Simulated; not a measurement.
Frontier orbitals of `[InH2][BH]C1=CC1`.

Z-matrix (Å, degrees):
```
C
C 1 1.495
C 1 1.634 2 48.4
B 1 1.952 2 95.7 3 1.4
H 1 1.087 2 117.9 3 -105.1
H 1 1.088 2 117.2 3 107.2
H 2 1.073 1 140.9 3 -178.2
In 4 2.256 1 111.4 2 106.7
H 4 1.196 1 110.1 2 -113.8
H 8 1.734 4 123.3 1 -173.8
H 8 1.741 4 121.2 1 4.7
```

Charge 0, multiplicity 1. Correlated methods include outer-core shells of In, which these sets cover unevenly. In: def2 effective core potential. All single points use the PBE0-D4/def2-TZVP geometry. It is one conformer, not always the lowest. Basis def2-TZVPP.

Orbital energies of one run (eV). Highest occupied ones, from the top: -6.27, -7.22, -7.86, -8.37, -9.95, -10.86, -11.06, -12.85, -13.77, -16.29, -17.31, -19.65, -19.72, -19.79. Empty: -1.85, -0.63, -0.16, 0.82, 1.09, 1.51.

(1) Which functional gave them?
A. r2SCAN
B. r2SCANh
C. revPBE
D. CAM-B3LYP

Results:

(1) B. HOMO energies: r2SCANh -6.27, CAM-B3LYP -7.93, r2SCAN -5.90, revPBE -5.65 eV.

Wall times of runs on this molecule (11 atoms): PBE0-D4/def2-TZVPP single point, 3.2 s; PBE0-D4/def2-TZVP relaxation, 2.3 min; PBE0-D4/def2-TZVP vibrational analysis, 3 min. They ran on 4 threads of Arm Neoverse V2. The hosts were shared, and the program was a development build.
